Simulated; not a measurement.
Bh+, configuration [Rn] 5f14 6d5 7s1 (not the ground configuration). Calculated with a radial shooting solver on a logarithmic mesh with Libxc functionals: scalar-relativistic Kohn-Sham, SCAN, spin-polarised, spherical densities, finite nucleus; open shells are filled with parallel spins first (spin-orbit coupling, left out, can overturn this in heavy ions); meta-GGA in the generalised Kohn-Sham scheme; Fermi nuclear charge, rms radius 5.97 fm (estimated from 0.836 A^(1/3) + 0.57 fm).

Unscreened Slater integrals over Kohn-Sham orbitals (cm^-1). They are taken over the spin-up orbitals.

\begin{tabular}{lr}
integral & value \\ \hline
F0(6d,6d) & 95786 \\
F2(6d,6d) & 50341 \\
F4(6d,6d) & 33306 \\
F0(6d,7s) & 80957 \\
G2(6d,7s) & 30850 \\
F0(6d,5f) & 121260 \\
F2(6d,5f) & 34165 \\
F4(6d,5f) & 16746 \\
G1(6d,5f) & 13292 \\
G3(6d,5f) & 11119 \\
G5(6d,5f) & 8724.0 \\
F0(6d,6p) & 112790 \\
F2(6d,6p) & 53079 \\
G1(6d,6p) & 57907 \\
G3(6d,6p) & 36240 \\
F0(7s,7s) & 73117 \\
F0(7s,5f) & 93012 \\
G3(7s,5f) & 4158.6 \\
F0(7s,6p) & 88757 \\
G1(7s,6p) & 10080 \\
F0(5f,5f) & 238560 \\
F2(5f,5f) & 120230 \\
F4(5f,5f) & 79508 \\
F6(5f,5f) & 58811 \\
F0(5f,6p) & 172090 \\
F2(5f,6p) & 70425 \\
G2(5f,6p) & 37791 \\
G4(5f,6p) & 29159 \\
F0(6p,6p) & 147330 \\
F2(6p,6p) & 80908 \\
\end{tabular}

Derived for the open shells (J is the average intra-shell exchange parameter used in DFT+U). 6d: Racah B = F2/49 - 5 F4/441 = 649.8 cm^-1, C = 35 F4/441 = 2643 cm^-1, C/B = 4.07, F4/F2 = 0.662, J = (F2 + F4)/14 = 5975 cm^-1.

Time and hardware: the calculation behind this took 0.44 s of wall time on one thread (processor not recorded).
